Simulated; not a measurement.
`[GaH2][N]1BC1` + `[OH][AlH2]` → `[AlH2][O][GaH2]` + `B1CN1` at 298.15 K and 1 bar (ligand exchange at a Ga–N bond).

Program: an electronic-structure code. Geometries: PBE0-D4/def2-TZVP. ΔE: electronic, gas phase. CCSD(T)/CBS is the MP2 limit (def2-TZVPP, def2-QZVPP) plus CCSD(T) − MP2 in def2-TZVPP, frozen cores. This one scheme is used for every species. For Ga outer-core shells are correlated without core-valence functions, which leaves a few kJ/mol of doubt a bond. Scalar relativity is left out up to krypton.

```json
{"species": "`[GaH2][N]1BC1`", "CCSD(T)/CBS energy (Eh)": "-2044.47092", "H − E (kJ/mol)": "169.3", "S (J/(mol·K))": "320.6"}
{"species": "`[OH][AlH2]`", "CCSD(T)/CBS energy (Eh)": "-319.03157", "H − E (kJ/mol)": "82.3", "S (J/(mol·K))": "252.8"}
{"species": "`[AlH2][O][GaH2]`", "CCSD(T)/CBS energy (Eh)": "-2243.58748", "H − E (kJ/mol)": "99.5", "S (J/(mol·K))": "328.0"}
{"species": "`B1CN1`", "CCSD(T)/CBS energy (Eh)": "-119.91915", "H − E (kJ/mol)": "153.4", "S (J/(mol·K))": "254.8"}
```

H − E and S are ideal-gas, rigid-rotor, harmonic terms from PBE0-D4/def2-TZVP. 1 Eh = 2625.50 kJ/mol, R = 8.31446 J/(mol·K).

Problem. By hand: ΔE, ΔH, ΔS and ΔG.

Solution. ΔE = (-2243.58748) + (-119.91915) − (-2044.47092) − (-319.03157) = -0.00414 Eh = -10.9 kJ/mol. Δ(H − E) = 99.5 + 153.4 − 169.3 − 82.3 = 1.3, so ΔH = -9.6 kJ/mol. ΔS = 328.0 + 254.8 − 320.6 − 252.8 = 9.4 J/(mol·K). ΔG = -9.6 − 298.15 × (9.4)/1000 = -12.4 kJ/mol.

Problem. By hand: the equilibrium constant, and the temperature at which ΔG would vanish if ΔH and ΔS stayed fixed.

Solution. log₁₀ K = −ΔG/(RT ln 10) = 2.2. ΔH and −TΔS have one sign here, so there is no such temperature.

The number of gas molecules stays the same, so ΔS is small and ΔH decides. A doubt of 5 kJ/mol in ΔE shifts log₁₀ K by 0.9 here. These are equilibria of isolated gas molecules and say nothing of rates. Largest T1 diagnostic: 0.015 (customary marks: 0.02 for closed shells, 0.045 for open ones).

Wall-clock times of runs on species here (5 to 9 atoms): PBE0-D4/def2-TZVPP single point (4 runs), 0.7 to 4.2 s each; PBE0-D4/def2-TZVP relaxation (4 runs), 2.9 to 68 s each; MP2/def2-QZVPP single point (2 runs), 12 to 29 s each; CCSD(T)/def2-TZVPP single point (4 runs), 2.9 s to 2.3 min each; PBE0-D4/def2-TZVP vibrational analysis (4 runs), 22 s to 3.1 min each; CCSD(T)/def2-QZVPP single point (2 runs), 30 s to 8.6 min each. They ran on 2 threads of various Arm Neoverse and Intel Xeon processors (where recorded). Some hosts were shared, so the times are rough. The program was a development build.
